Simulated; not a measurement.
Isolated molecules relaxed with PBE0-D4/def2-TZVP; ΔE leaves out vibrations. CBS: MP2 limit from def2 TZ/QZ plus the TZ coupled-cluster correction, frozen cores. DFT in def2-TZVPP. B3LYP here is the variant with VWN-RPA as its local correlation; programs differ in this. HSE06 is defined as in plane-wave codes. Elements past krypton have def2 core potentials. For Sb outer-core shells are correlated without core-valence functions, which leaves a few kJ/mol of doubt a bond. One conformer a species, not always the lowest.

`CC(N)O[SiH3]` + `[SiH3][SbH2]` → `[SiH3][SbH][SiH3]` + `CC(N)O`  (formal exchange of groups at the Si–O bond)

```json
{"level": "B97M-V", "ΔE (kJ/mol)": "58.4", "difference from CCSD(T)/CBS": "15.0"}
{"level": "r2SCAN0-D4", "ΔE (kJ/mol)": "44.4", "difference from CCSD(T)/CBS": "1.0"}
{"level": "HSE06-D4", "ΔE (kJ/mol)": "33.4", "difference from CCSD(T)/CBS": "-10.0"}
{"level": "PBE", "ΔE (kJ/mol)": "31.6", "difference from CCSD(T)/CBS": "-11.8"}
{"level": "B3LYP", "ΔE (kJ/mol)": "51.8", "difference from CCSD(T)/CBS": "8.4"}
{"level": "HSE06", "ΔE (kJ/mol)": "34.3", "difference from CCSD(T)/CBS": "-9.1"}
{"level": "BHLYP", "ΔE (kJ/mol)": "58.6", "difference from CCSD(T)/CBS": "15.2"}
{"level": "LC-ωPBE", "ΔE (kJ/mol)": "43.8", "difference from CCSD(T)/CBS": "0.4"}
{"level": "SCS-MP2/def2-TZVPP", "ΔE (kJ/mol)": "53.4", "difference from CCSD(T)/CBS": "10.0"}
{"level": "HF/CBS(def2)", "ΔE (kJ/mol)": "69.6", "difference from CCSD(T)/CBS": "26.2"}
{"level": "CCSD(T)/CBS", "ΔE (kJ/mol)": "43.4", "difference from CCSD(T)/CBS": "0"}
```

Largest T1 diagnostic among the species: 0.014.

From PBE to PBE0 (25 % exact exchange), in def2-TZVPP and without D4, ΔE moves by +3.1 kJ/mol. Leaving LDA and LC-ωPBE aside and taking each functional with its dispersion term where it has one, the values, not all of them listed here, spread over 27.5 kJ/mol, from PBE-D4 to B97M-V. LDA lies +5.6 kJ/mol from PBE without D4.

CCSD(T)/CBS has its own doubt, a few kJ/mol and more with outer-core shells, so smaller differences from it don't rank the levels.

Wall-clock times of runs on species here (7 to 14 atoms): PBE-D4/def2-TZVPP single point (4 runs), 1.6 to 2.8 s each; LC-wPBE/def2-TZVPP single point (3 runs), 1.6 to 2.8 s each; r2SCAN0-D4/def2-TZVPP single point (4 runs), 2.4 to 5.5 s each; B97M-V/def2-TZVPP single point (4 runs), 4.2 to 12 s each; CCSD(T)/def2-TZVPP single point (4 runs), 30 s to 2.2 min each; PBE0-D4/def2-TZVP vibrational analysis (4 runs), 92 s to 2.1 min each. They ran on 2 to 4 threads of various AMD EPYC and Arm Neoverse processors (where recorded). Some hosts were shared, and the program was a development build.
